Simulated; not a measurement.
Reactions of C$_{2}$H$_{2}$OS$_{2}$ (`S=COC=S`).

Computed with an electronic-structure code on PBE0-D4/def2-TZVP structures; ΔE is electronic, products minus reactants. CCSD(T)/CBS is the MP2 limit (def2-TZVPP, def2-QZVPP) plus CCSD(T) − MP2 in def2-TZVPP, frozen cores. This one scheme is used for every species. Functionals use def2-TZVPP. One conformer a species, not always the lowest.

```
                                       reaction  MP2/CBS(def2) (kJ/mol)  ωB97X-V (kJ/mol)
`S=COC=S` + `C[SiH2]N` → `C[SiH2]NC=S` + `OC=S`                     -75               -76
`S=COC=S` + `O[SiH2]O` → `O[SiH2]OC=S` + `OC=S`                      -1               -10
              `S=COC=S` + CH₄ → `CC=S` + `OC=S`                     -11               -10
  `S=COC=S` + `N[SiH3]` → `[SiH3]NC=S` + `OC=S`                     -62               -64
```

(1) Give the CCSD(T)/CBS values in the same order. (An estimate is asked.)

Largest T1 diagnostic: 0.018, for `S=COC=S`.

Results:

(1) The program gave: -74, -5, -14, -61 kJ/mol.

Wall times of runs on species here: CCSD(T)/def2-QZVPP single point (3 runs), 4.8 to 49 s each. They ran on 2 to 4 threads of Arm Neoverse V2 or Intel Xeon Platinum 8259CL (where recorded). Some shared hosts; development build.
